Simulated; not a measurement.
Reaction (ligand exchange at the Al–N bond): `[AlH2][NH][AlH2]` + `N=C=O` → `O=C=[N][AlH2]` + `[NH2][AlH2]`

Computed with an electronic-structure code on PBE0-D4/def2-TZVP structures; ΔE is electronic, products minus reactants. CCSD(T)/CBS adds triple-zeta CCSD(T) − MP2 to the extrapolated MP2 energy (def2 sets, frozen cores). This one scheme is used for every species. Functionals use def2-TZVPP. Each species was taken in one conformer, which may not be the lowest.

CCSD(T)/CBS gives -0.52 eV.

(1) Another level gave -0.58 eV. Which?
A. LDA (SPW92)/def2-TZVPP
B. CCSD(T)/def2-TZVPP
C. CAM-B3LYP/def2-TZVPP
D. BHLYP/def2-TZVPP

Largest T1 diagnostic among the species: 0.018.

Results:

(1) C. CAM-B3LYP -0.58, CCSD(T)/def2-TZVPP -0.51, BHLYP -0.63, LDA (SPW92) -0.45 eV.

From r2SCAN to r2SCAN0 (25 % exact exchange), in def2-TZVPP and without D4, ΔE moves by −0.04 eV. Leaving LDA and LC-ωPBE aside and taking each functional with its dispersion term where it has one, the values, not all of them listed here, spread over 0.13 eV, from BHLYP-D4 to PBE-D4. LDA lies +0.03 eV from PBE without D4. In def2-TZVPP, CCSD(T) changes the Hartree–Fock value by +0.20 eV (the triples alone add +0.04 eV) and MP2 changes it by +0.18 eV.

CCSD(T)/CBS has its own doubt, a few kJ/mol and more with outer-core shells, so smaller differences from it don't rank the levels.

Wall times of runs on species here (4 to 8 atoms): PBE0-D4/def2-TZVPP single point (4 runs), 1.1 to 2.2 s each; PBE0-D4/def2-TZVP vibrational analysis (4 runs), 16 to 60 s each. They ran on 2 threads of AMD EPYC 7R13 or Intel Xeon at 2.8 GHz (where recorded). Some hosts were shared, so the times are rough. The program was a development build.
